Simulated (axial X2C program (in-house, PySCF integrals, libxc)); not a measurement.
**Low determinants of DbH at the PBE0 level, spin-free**

All values were computed with an axial X2C code built on PySCF integrals. Spin-free means the one-electron spin-free X2C Hamiltonian. Basis: Db dyall-cv3z [15s16p12d9f4g], H dyall-v3z [6s2p1d] (cores contracted in-house); Gaussian nuclei, density fitting, unrestricted open shells. Masses: Db 268 u (mass number), H 1.008 u.

Search at 1.810 Å (vertical energies from the lowest determinant):

```
ΔE (eV)           state  electrons beyond evenly filled partner blocks  electrons in σ, π, δ, φ
   0.00  M_S = 1, Λ = 0                                       π+α, π-α               36 42 20 8
   0.02  M_S = 1, Λ = 3                                       π+α, δ+α               36 41 21 8
   0.12  M_S = 1, Λ = 1                                       π-α, δ+α               36 41 21 8
   0.23  M_S = 1, Λ = 0                                       δ+α, δ-α               36 40 22 8
   0.38  M_S = 0, Λ = 3                                       π+α, δ+β               36 41 21 8
   0.38  M_S = 0, Λ = 1                                       π-α, δ+β               36 41 21 8
   0.59  M_S = 2, Λ = 2                              σα, π+α, π-α, δ+α               35 42 21 8
```

Lowest determinant, M_S = 1, Λ = 0 (beyond evenly filled blocks: π+α, π-α): Re = 1.783 Å, ωe = 1824.6 cm⁻¹.

The determinant in row 2 of the search, M_S = 1, Λ = 3 (beyond evenly filled blocks: π+α, δ+α), was followed along the bond at PBE0; measured from the minimum of the lowest determinant it gives:

Te = 0.019 eV (156 cm⁻¹), Re = 1.800 Å, ωe = 1799.1 cm⁻¹.

Question: Compare the bond of the determinant in row 2 with that of the lowest one.

Answer: At PBE0 its Re is 0.017 Å longer and its force constant, which goes as ωe², is 0.97 times that of the lowest determinant. T0 ≈ Te + Δωe/2 = 156 + (-13) = 143 cm⁻¹.

The search compares states at one distance, so a state with another bond length can lie lower; it is not exhaustive and yields mostly the lowest determinant of each block pattern, so other components and higher states of one pattern are missing. These are energies of single determinants, not of spin-adapted states; PBE0 term energies can be off by some tenths of an eV, and the functional has no current term. The lowest determinant need not be the ground state where others lie within half an eV. Spin–orbit coupling is large for these atoms, so the spin-free order is a model.

Time and hardware: 3 timed runs behind this (inputs of 2 atoms) took 6 to 32 s of wall time each, on one thread of Arm Neoverse V2. The hosts were shared, so the times are rough.
